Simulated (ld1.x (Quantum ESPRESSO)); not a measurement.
**Transferability test, TM potential for Fr**

Fr (Z = 87), norm-conserving Troullier–Martins (Kleinman–Bylander form), made with ld1.x (Quantum ESPRESSO) 7.5 (LDA (PZ), scalar-relativistic). Core [Xe] 4f14 5d10 6s2, reference 6p6 6d0 7s1 7p0. Waves: 6p (bound): rc 3.55 bohr; 6d (bound, empty): rc 4.20 bohr; 7s (bound): rc 4.20 bohr. Local part: the s channel. Core correction: Bessel-smoothed model core inside 2.40 bohr.

Energies are relative to the spin-unpolarised reference configuration 6p6 6d0 7s1 7p0; without spin polarisation the order of configurations can differ from experiment. Spin-polarised rows fill each open shell by Hund’s rule, majority spin first.

```
             valence configuration  charge  ΔE all-electron (eV)  error AE − PS (meV)
                   6p6 6d0 7s0 7p0      +1                 4.193                 -2.8
                 6p6 6d0 7s0.5 7p0    +0.5                 1.627                 -0.1
                   6p6 6d0 7s0 7p1       0                 1.731                 -106
                   6p5 6d0 7s1 7p0      +1                16.448                 -140
                   6p6 6d1 7s0 7p0       0                 1.992                 -3.3
               6p6 6d0.5 7s0.5 7p0       0                 1.001                 -1.1
  6p6 6d0 7s1 7p0 (spin-polarised)       0                -0.104                 +0.6
6p6 6d0 7s0.5 7p0 (spin-polarised)    +0.5                 1.593                  0.0
```

The run behind this took 2.2 s of wall time on one thread (processor not recorded).
